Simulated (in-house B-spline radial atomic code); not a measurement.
Ionising At+ with different functionals

Computed with an all-electron radial atomic-structure program (B-spline basis): four-component Dirac-Coulomb Hamiltonian, Fermi nucleus of rms radius 5.53912 fm, spin-restricted, spherical fractional occupations for the functionals. The ionisation energy is the difference of two self-consistent energies, [Xe] 4f14 5d10 6s2 6p4 → [Xe] 4f14 5d10 6s2 6p3, without Breit or QED terms; ε is the level of the shell that loses the electron (mean over j). The electron is taken from both j subshells in proportion to 2j + 1, so the result is a j average, not the step between ground levels.

Hybrids are left out here: with spherical fractional occupations of an open shell their exact exchange keeps a self-interaction that integer-occupation calculations don't have.

| method | rung | ΔSCF (eV) | -ε(6p) (eV) |
| --- | --- | --- | --- |
| LDA VWN5 | LDA | 19.20 | 14.92 |
| relativistic LDA | LDA | ? | ? |
| LDA PW92 | LDA | 19.20 | 14.92 |
| LDA exchange-only | LDA | 17.93 | 13.69 |
| PBE | GGA | 18.94 | 14.68 |
| PBEsol | GGA | 18.99 | 14.73 |
| BLYP | GGA | 18.81 | 14.54 |
| RPBE | GGA | 18.87 | 14.62 |
| PW91 | GGA | 19.01 | 14.75 |
| BP86 | GGA | ? | ? |
| AM05 | GGA | 18.95 | 14.69 |
| OLYP | GGA | 18.78 | 14.52 |

Q: What does BP86 give?

A: ΔSCF 19.09 eV, and -ε(6p) = 14.82 eV.

Q: What does relativistic LDA give?

A: ΔSCF 19.18 eV, and -ε(6p) = 14.90 eV.

Q: How do they compare with the NIST value?

A: NIST lists 17.88 eV ± 0.02 (semi-empirical, ground level to ground level). Errors run from +0.05 to +1.32 eV. The correlated functionals all miss on the same side by more than they spread, so the cause is common to them (Breit-QED terms, spin polarisation, the choice among j levels, multiplet and fine-structure energies, or a listed next ion that isn't the cheapest removal here) and closeness doesn't rank the functionals.

Timing: 12 timed runs behind this needed 2.9 to 3.4 s of wall time each (median 3 s), on one thread (processor not recorded).
